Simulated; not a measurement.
Computed with an electronic-structure code on PBE0-D4/def2-TZVP structures; ΔE is electronic, products minus reactants. CCSD(T)/CBS adds triple-zeta CCSD(T) − MP2 to the extrapolated MP2 energy (def2 sets, frozen cores). This one scheme is used for every species. Functionals use def2-TZVPP. B3LYP here is the variant with VWN-RPA as its local correlation; programs differ in this. HSE06 is defined as in plane-wave codes. Each species was taken in one conformer, which may not be the lowest.

`CN(C)BO` + NH₃ → `CN(C)BN` + H₂O  (ligand exchange at a B–O bond)

```
             level  ΔE (kcal/mol)  difference from CCSD(T)/CBS
            PBE-D4            6.7                         -0.1
           BLYP-D4            7.2                          0.4
          HSE06-D4            6.6                         -0.2
          BHLYP-D4            7.5                          0.7
           ωB97X-V            7.5                          0.7
               PBE            7.1                          0.3
             B3LYP            7.8                          1.0
         CAM-B3LYP            7.8                          1.0
RPA@PBE/def2-TZVPP            7.9                          1.1
  CCSD(T)/def2-SVP            9.7                          2.9
     HF/def2-TZVPP            8.9                          2.1
    MP2/def2-TZVPP            7.1                          0.3
SCS-MP2/def2-TZVPP            7.7                          0.9
CCSD(T)/def2-TZVPP            7.5                          0.7
     HF/def2-QZVPP            8.8                          2.0
SCS-MP2/def2-QZVPP            7.2                          0.4
       CCSD(T)/CBS            6.8                            0
```

Problem. What do rigid-rotor, harmonic-oscillator terms from PBE0-D4/def2-TZVP frequencies (298.15 K, 1 bar) make of the CCSD(T)/CBS value? (Estimate.)

Solution. The calculation gave: ΔZPE = -0.9 kcal/mol, ΔH = +6.3 kcal/mol, ΔS = 12 J/(mol·K), ΔG = +5.4 kcal/mol.

Largest T1 diagnostic among the species: 0.012.

Leaving LDA and LC-ωPBE aside and taking each functional with its dispersion term where it has one, the values, not all of them listed here, spread over 2.3 kcal/mol, from revPBE-D4 to B97M-V. LDA lies −0.9 kcal/mol from PBE without D4. At CCSD(T), def2-SVP lies +2.9 kcal/mol from the extrapolated value and def2-TZVPP +0.7 kcal/mol. In def2-TZVPP, CCSD(T) changes the Hartree–Fock value by −1.4 kcal/mol (the triples alone add −0.1 kcal/mol) and MP2 changes it by −1.8 kcal/mol.

CCSD(T)/CBS has its own doubt, a few kJ/mol and more with outer-core shells, so smaller differences from it don't rank the levels.

Wall times of runs on species here (3 to 14 atoms): BLYP-D4/def2-TZVPP single point (4 runs), 0.2 to 2.2 s each on 2 to 4 threads; LC-wPBE/def2-TZVPP single point (2 runs), 0.75 to 2.3 s each on 2 to 4 threads; HSE06-D4/def2-TZVPP single point, 3 s on 4 threads; wB97X-V/def2-TZVPP single point (4 runs), 0.5 to 8 s each on 2 to 4 threads; PBE0-D4/def2-TZVP relaxation (4 runs), 0.8 to 40 s each on 2 to 4 threads; CCSD(T)/def2-TZVPP single point (4 runs), 0.3 s to 3.6 min each on 2 to 4 threads. They ran on AMD EPYC 7R13 or Arm Neoverse V2 (where recorded). Some hosts were shared, and the program was a development build.
